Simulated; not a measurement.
Q: Charge is removed step by step from the 6s1/2 level of La, starting from [Xe] 5d1 6s2. Calculated with a radial shooting solver on a logarithmic mesh with Libxc functionals: Dirac Kohn-Sham, PBE, spin-unpolarised, spherical densities, finite nucleus; open shells fill j = l - 1/2 first; Fermi nuclear charge, rms radius 4.855 fm. At the starting occupation the eigenvalue is -3.664 eV. Estimate the energy to remove one whole electron from this level, the eigenvalue at the end, and how far E(n) bends from a straight line.

A: Delta-SCF 5.950 eV; final eigenvalue -8.324 eV; the deviation from the straight line is -0.583 eV at 0.5 electron removed, the largest on the grid computed. Slater's transition state (half an electron removed) gives 5.928 eV. Integrating minus the eigenvalue over the occupation (Janak's theorem) gives 5.950 eV. The mean slope of the eigenvalue, de/dn, is 4.66 eV per electron.

Run times: 9 timed runs behind this needed 0.17 to 0.18 s of wall time each (median 0.17 s), on one thread (processor not recorded).
